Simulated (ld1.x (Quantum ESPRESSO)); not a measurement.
lutetium: ultrasoft pseudisation with PBE, scalar-relativistic reference atom.

ld1.x (Quantum ESPRESSO) 7.5 input, shortened:

```
&input
   title='Lu', zed=71., rel=1, dft='PBE', iswitch=3,
   config='[Xe] 4f14 5d1 6s0 6p0'
 /
 &inputp
   pseudotype=3, tm=.true., lloc=-1, rcloc=1.05,
   nlcc=.true., new_core_ps=.true., rcore=0.55,
   which_augfun='PSQ', rmatch_augfun_nc=.true.
 /
8
5S  1  0   2.00   0.00  1.50  1.60  0.0
6S  2  0   0.00   0.00  1.50  1.60  0.0
5P  2  1   6.00   0.00  2.25  2.55  0.0
6P  3  1   0.00   0.00  2.25  2.55  0.0
5D  3  2   1.00   0.00  2.40  2.75  0.0
5D  3  2   0.00  -0.35  2.40  2.75  0.0
4F  4  3  14.00   0.00  0.90  1.15  0.0
4F  4  3   0.00  -0.85  0.90  1.15  0.0
 &test
   configts(1)='4f14 5s2 5p6 5d1 6s0 6p0'
 /
```

All-electron outer shells of the reference configuration (PBE, scalar-relativistic, ld1.x):

| shell | level (eV) | outermost node (bohr) | outermost maximum (bohr) |
| --- | --- | --- | --- |
| 4p | -372.87 | 0.25 | 0.47 |
| 4d | -206.61 | 0.23 | 0.48 |
| 5s | -75.77 | 0.57 | 1.04 |
| 5p | -46.33 | 0.61 | 1.19 |
| 4f | -24.31 | – | 0.47 |
| 6s | -16.48 | 1.40 | 2.79 |
| 5d | -15.06 | 0.68 | 1.73 |
| 6p | -11.40 | 1.68 | 3.49 |

(1) What does a ghost test show?

(2) Is the overlap operator S = 1 + Σ q|β⟩⟨β| positive definite (Bessel basis up to 400 Ry)?

## Answers

(1) Ghost states, extra bound levels that the all-electron valence spectrum of the same l lacks: s at -157.2 eV, d at -11.5 eV (p not tested). A true bound ghost makes a file unfit for plane-wave use. The logarithmic derivative shows an extra or strongly shifted pseudo pole above the reference energy (p near 0.20 Ry).

(2) No: its lowest eigenvalue is -0.821, in the p channel, so the generalised eigenproblem breaks down once the basis is large enough.

Its largest configuration-test error is -105 meV (4f14 5s2 5p6 5d0 6s0 6p0). Test run stopped at test 6 of 7 (negative rho).

Its overlap operator is not positive definite in a basis up to 400 Ry (lowest eigenvalue p -0.82), so the file is unfit for use: the generalised eigenproblem breaks down once the basis is large enough, and its test numbers describe a broken file.

The calculation behind this took 2.8 s of wall time on one thread (processor not recorded).
